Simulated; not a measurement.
# Calibrating PBE0-D4/def2-TZVPP on molecular compounds of N

The vertical ionisation energy (cation less neutral) in eV of 6 molecular compounds of N: x at PBE0-D4/def2-TZVPP, y at CCSD(T)/def2-TZVPP. Shapes, held fixed at every level: PBE0-D4/def2-TZVP. Flexible molecules stand in one conformer, not always the lowest. Programs: an electronic-structure code.

| molecule | x (eV) | y (eV) |
| --- | --- | --- |
| C4H11N (N,N-dimethylethylamine) | 8.20 | 8.35 |
| C2H9GeN (SMILES CC[NH][GeH3]) | 8.69 | ? |
| C2H8BNSi (SMILES BN([SiH3])C=C) | 9.04 | 9.20 |
| C2H12ClGeNSi2 (SMILES C[SiH](C)[N]([GeH3])[SiH2]Cl) | 9.16 | 9.46 |
| CH7B2N (SMILES BN(B)C) | 10.87 | 11.00 |
| B2NH5 (SMILES BNB) | 11.56 | 12.04 |

Task: Fit y = c + s·x to the known rows and predict y for C2H9GeN.

Result: 
1. Means of the 5 rows: x = 9.7660, y = 10.010.
2. Σ(Δx)² = 7.7839, Σ(Δx·Δy) = 8.2557, so the slope is 8.2557/7.7839 = 1.0606.
3. Intercept: 10.010 − (1.0606) × 9.7660 = -0.348. The largest residual of the fit is 0.18.
4. C2H9GeN: -0.348 + 1.0606 × 8.69 = 8.87 eV.

CCSD(T)/def2-TZVPP gives 8.85 eV, so the prediction is off by +0.02 eV, within the largest residual. Uncorrected, PBE0-D4/def2-TZVPP misses C2H9GeN by -0.16 eV, and the other rows by 0.24 on average. The line removes about 85 % of this miss, partly by chance. Left out in turn, the other rows are missed by 0.16 eV on average. Cations run unrestricted. Relativity is left out for Ge. Outer-core shells of Ge are correlated, in sets that cover them unevenly.

Time and hardware: 12 timed runs behind this (inputs of 8 to 19 atoms) needed 0.85 to 24 s of wall time each (median 6.3 s), on 2 to 4 threads of AMD EPYC 7R13 (where recorded), plus one NVIDIA H100 GPU for 7 of the runs. Some hosts and some GPUs were shared with other jobs. The program was a development build.
